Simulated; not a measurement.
Q: Valence configurations of the polonium ion Po+. Method: scalar-relativistic Kohn-Sham, SCAN, spin-polarised, spherical densities, finite nucleus; open shells are filled with parallel spins first (spin-orbit coupling, left out, can overturn this in heavy ions); meta-GGA in the generalised Kohn-Sham scheme; Fermi nuclear charge, rms radius 5.5628 fm; computed with a radial shooting solver on a logarithmic mesh with Libxc functionals. Order these by energy: [Xe] 4f14 5d10 6p5; [Xe] 4f13 5d10 6s1.5 6p4.5; [Xe] 4f14 5d10 6s1 6p4; [Xe] 4f13.5 5d9.5 6s2 6p4; [Xe] 4f13 5d10 6s2 6p4; [Xe] 4f14 5d9.5 6s2 6p3.5; [Xe] 4f14 5d9 6s2 6p4; [Hg] 6p3; [Xe] 4f13.5 5d10 6s1.5 6p4; [Xe] 4f14 5d10 6s1.5 6p3.5.

A: From the lowest, in eV above it: [Hg] 6p3 0.000; [Xe] 4f14 5d10 6s1.5 6p3.5 6.344; [Xe] 4f14 5d10 6s1 6p4 12.521; [Xe] 4f14 5d9.5 6s2 6p3.5 15.617; [Xe] 4f14 5d10 6p5 27.090; [Xe] 4f14 5d9 6s2 6p4 31.778; [Xe] 4f13.5 5d10 6s1.5 6p4 94.697; [Xe] 4f13.5 5d9.5 6s2 6p4 104.91; [Xe] 4f13 5d10 6s2 6p4 180.82; [Xe] 4f13 5d10 6s1.5 6p4.5 187.57. NIST lists [Hg] 6p3 as the ground configuration; this level of theory agrees among the configurations tried. The energies are those of spherical high-spin densities, not of single terms.

Timing: 10 timed runs behind this needed 0.35 to 0.46 s of wall time each (median 0.4 s), on one thread (processor not recorded).
